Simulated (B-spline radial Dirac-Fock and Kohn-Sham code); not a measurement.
**Dipole and non-dipole photoemission parameters of Md³⁺ 6s**

System: Md³⁺, [Rn] 5f12; threshold 98.24 eV (orbital energy of the model). Method: Dirac-Hartree-Slater photoionisation with a Latter tail; cross sections with all multipoles, angular parameters from the dipole term and its interference with E2. Computed with a radial atomic solver.

The run's input, task.json:

```json
{"items": [{
  "Z": 101,
  "q": 3,
  "cfg": [[1, 0, 2], [2, 0, 2], [2, 1, 6], [3, 0, 2], [3, 1, 6], [3, 2, 10], [4, 0, 2], [4, 1, 6], [4, 2, 10], [4, 3, 14], [5, 0, 2], [5, 1, 6], [5, 2, 10], [5, 3, 12], [6, 0, 2], [6, 1, 6]],
  "A": 258,
  "rrms": 5.8921,
  "do": "xps",
  "hv": [50.6, 60, 80, 100, 111.0, 200, 215.0, 226.0, 323.0, 476.0, 600, 676.0, 1020.0, 1050.0, 1480.0, 1640.0, 1760.0, 2640.0, 2680.0, 4910.0, 6050.0, 6740.0, 7760.0, 8047.8, 9590.0, 9650.0, 10100.0, 11500.0, 12000, 15000]
}]}
```

Command: `python xray2_run.py task.json out`

For linearly polarised light dσ/dΩ = σ/(4π) [1 + β P₂(cos θ) + (δ + γ cos²θ) sin θ cos φ], with θ from the polarisation vector and φ the angle between the beam and the projection of the electron momentum on the plane normal to the polarisation.

| hν (eV) | σ (kb) | β | γ |
| --- | --- | --- | --- |
| 111 | 120 | -0.684 | 0.095 |
| 200 | 38.5 | -0.504 | -0.067 |
| 215 | 34.7 | -0.409 | -0.053 |
| 226 | 32.3 | -0.341 | -0.040 |
| 323 | 20.5 | 0.154 | 0.084 |
| 476 | 12.6 | 0.590 | 0.276 |
| 600 | 9.37 | 0.796 | 0.392 |
| 676 | 8.03 | 0.894 | 0.446 |
| 1020 | 4.60 | 1.153 | 0.609 |
| 1050 | 4.41 | 1.168 | 0.619 |
| 1480 | 2.69 | 1.321 | 0.709 |
| 1640 | 2.31 | 1.358 | 0.726 |
| 1760 | 2.08 | 1.383 | 0.735 |
| 2640 | 1.10 | 1.495 | 0.725 |
| 2680 | ? | ? | ? |
| 4910 | 0.401 | 1.620 | 0.522 |
| 6050 | 0.281 | 1.652 | 0.406 |
| 6740 | 0.234 | 1.666 | 0.339 |
| 7760 | 0.182 | 1.684 | 0.246 |
| 8047.8 | 0.171 | 1.688 | 0.221 |
| 9590 | 0.125 | 1.708 | 0.104 |
| 9650 | 0.124 | 1.708 | 0.100 |
| 10100 | 0.114 | 1.713 | 0.071 |
| 11500 | 0.0904 | 1.725 | -0.011 |
| 12000 | 0.0836 | 1.729 | -0.036 |
| 15000 | 0.0553 | 1.747 | -0.148 |

Question: Give the values at 2680 eV.

Answer: σ = 1.07 kb, β = 1.499, γ = 0.722.
